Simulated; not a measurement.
CH6GaNO, singlet: at a first-order saddle point.

in.yaml

```yaml
crystal:
  periodic: [false, false, false]
  atoms:
    - {symbol: Ga, position_ang: [-0.086518, 0.314980, 1.126181]}
    - {symbol: N, position_ang: [1.344469, -0.511443, 0.027207]}
    - {symbol: O, position_ang: [-1.548612, -0.511208, 0.467559]}
    - {symbol: C, position_ang: [-1.121333, 0.236500, -0.706970]}
    - {symbol: H, position_ang: [0.397101, -0.042013, -0.689534]}
    - {symbol: H, position_ang: [0.184326, 1.297997, 2.280181]}
    - {symbol: H, position_ang: [1.519106, -1.506938, 0.084079]}
    - {symbol: H, position_ang: [2.214259, -0.013432, -0.104591]}
    - {symbol: H, position_ang: [-1.731994, 1.128428, -0.878768]}
    - {symbol: H, position_ang: [-1.170805, -0.392871, -1.605343]}
basis:
  gaussian: {orbitals: STO-3G}
hamiltonian: {xc: pbe, dispersion: d4}
```

Launched with

```bash
dft run in.yaml --threads 4 --pin off --events-out ev --progress --plain --max-ram 9574MiB
```

Output of the program:

```
Functional definition: PBE
  name "PBE"
  cite "Perdew, Burke & Ernzerhof, Phys. Rev. Lett. 77, 3865 (1996) doi:10.1103/PhysRevLett.77.3865"
  parent pbe
  parameter kappa = 0.804
  parameter beta = 0.06672455060314922
  exchange = pbe_x(kappa = kappa, mu = beta*pi^2/3)
  correlation = pbe_c(beta = beta)
481 factors; integrals over basis functions are off by at most 6.4e-5 eV
mean field evaluation 1: about -55197.0802 eV, gradient 3.0e2 eV
mean field evaluation 2: about -56013.4253 eV, gradient 1.4e2 eV
mean field evaluation 4: about -56296.8160 eV, gradient 1.1e2 eV
mean field evaluation 8: about -56348.5272 eV, gradient 4.5e1 eV
mean field evaluation 16: about -56356.7649 eV, gradient 1.3e-3 eV
mean field -56356.76492488 eV, -2071.0729110022 hartree, gradient 1.1e-5 eV, S^2 0.000000; 2 other end points of the search recorded, 0 dependent functions left out
reference -56356.76494870 eV, -2071.0729118774 hartree; 29, 29 occupied and 10, 10 virtual orbitals, 481 factors
Total energy: -56356.95247263 eV, -2071.0798032549 hartree
```

The lines “mean field evaluation” count trial sets of orbitals through the whole run, from several starts and some on an approximate energy, so they need not fall steadily or lie above the final value.

Hardware: 4 CPU threads of an Arm Neoverse V1, shared host. Wall time about 0.8 s.
